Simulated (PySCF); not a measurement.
Ionisation energy of Fm⁶³⁺ by level of theory

Fm⁶³⁺ [Kr] 4d1 [4d3/2^1, M_J = 3/2] → Fm⁶⁴⁺ [Kr], as a difference of total energies. Calculation: PySCF 2.14, in an even-tempered Gaussian basis (15 s from 12 bohr⁻², ratio 2.8; 14 p from 15 bohr⁻², ratio 2.8; 9 d from 15 bohr⁻², ratio 2.8; 3 f from 54 bohr⁻², ratio 3); the two-component X2C-1e Hamiltonian. Correlated levels: [Ar] 3d10 frozen; the 88 highest virtual spinors dropped. "Screened" scales the spin-orbit matrix elements by Boettger's factors to mimic the two-electron term; Breit and QED terms are absent.

```json
{"method": "GHF (spin-free)", "ionisation energy (eV)": "4188.6"}
{"method": "GMP2 (spin-free)", "ionisation energy (eV)": "4188.4"}
{"method": "GHF (screened spin-orbit)", "ionisation energy (eV)": "4243.8"}
{"method": "GMP2 (screened spin-orbit)", "ionisation energy (eV)": "4243.6"}
```

Breit and QED terms and the two-electron picture change are absent.

The spin-free rows lack the spin-orbit shift.

For comparison: 4245 ± 19 eV (theoretical estimate listed by NIST; NIST Atomic Spectra Database, ionization energies).
